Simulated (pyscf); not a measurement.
## [HN–W(F)(F)(F)(F)–F]•, doublet

Gas-phase minimum from PySCF at ωB97X-D3(BJ)/def2-SVP, one conformer. Other isomers of [HN–W(F)(F)(F)(F)–F]• were not searched in full and may lie lower. 

```
W
F 1 1.8478
F 1 1.8486 2 169.56
F 1 1.8583 2 90.33 3 96.01
F 1 1.8584 2 90.34 4 168.33
F 1 1.8629 2 95.57 4 84.14
N 1 1.9008 2 85.01 4 -95.85
H 7 1.0192 3 132.55 1 -179.89
```
Charge 0, spin multiplicity 2.

Properties at ωB97X-D3(BJ)/def2-SVP:

```json
{
  "harmonic_wavenumbers_unscaled": "60, 129, 177, 203, 216, 274, 275, 284, 342, 503, 550, 670, 698, 716, 720, 725, 795, 3644 cm⁻¹",
  "zero_point_energy": "15.7 kcal/mol",
  "rotational_symmetry_number": "2",
  "Entropy of this conformer at 298 K and 1 atm, rigid rotor and harmonic oscillator, modes under 100 cm⁻¹ raised to 100": "387.8 J/(mol K)",
  "dipole_moment": "3.88 D",
  "Spin expectation value S2": "0.764"
}
```

Single-point totals, which compare only within one level:

| level | total energy (hartree) |
|---|---|
| ωB97X-D3(BJ)/def2-TZVP | -622.15762 |
| PBE/def2-TZVP | -621.63840 |
| r²SCAN/def2-TZVP | -621.93809 |
| B3LYP-D3(BJ)/def2-TZVP | -622.13809 |
| PBE0-D3(BJ)/def2-TZVP | -621.55459 |
| M06-2X/def2-TZVP | -621.76116 |
| ωB97M-D3(BJ)/def2-TZVP | -622.13924 |

Soft torsions are taken as harmonic, which can shift the entropy by several J/(mol K). Open-shell species with a d-block atom are single-reference here; other states, and whether the spin sits on metal or ligand, were not checked. Elements past Kr carry the def2 core potentials, without spin-orbit coupling.
